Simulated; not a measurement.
lanthanum atom (La), doublet (typed; the unrestricted solution is spin-contaminated) (core potentials on La).

The program was given this input:
Input:
```yaml
crystal:
  periodic: [false, false, false]
  atoms:
    - {symbol: La, position_ang: [0.00000000, 0.00000000, 0.00000000]}
basis:
  gaussian:
    orbitals: def2-SV_P_.json
hamiltonian:
  xc: pbe0
magnetization: {spin_polarized: true, initial_magnetization: 1}
```
The basis file holds def2-SV(P) in the JSON format of the Basis Set Exchange.

Question: What does this run give for the number of basis functions, <S^2>, total energy?

Answer: 
```
Property                           Value
-------------------------  -------------
number of basis functions             25
<S^2>                              1.362
total energy               -31.470425 Ha
```
